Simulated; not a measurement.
All-electron atom: the francium ion Fr1.5+ in [Xe] 4f14 5d10 6p6 6s(up 0.75, down 0.75) (fractional occupations, a model configuration). Method: scalar-relativistic Kohn-Sham, SCAN, spin-polarised, spherical densities, finite nucleus; meta-GGA in the generalised Kohn-Sham scheme; Fermi nuclear charge, rms radius 5.6951 fm; computed with a radial shooting solver on a logarithmic mesh with Libxc functionals.

X-ray form factor f0, the Fourier transform of the density (f0(0) = 85.5):

sin(theta)/lambda (1/angstrom)  f0 (electrons)
0.05                                    84.399
0.1                                     81.432
0.15                                    77.376
0.2                                     73.012
0.25                                    68.825
0.3                                     64.988
0.4                                     58.261
0.5                                     52.418
0.6                                     47.283
0.8                                     39.034
1                                       32.840
1.25                                    26.774
1.5                                     22.064
2                                       16.281

The run behind this took 0.4 s (wall time) on one thread (processor not recorded).
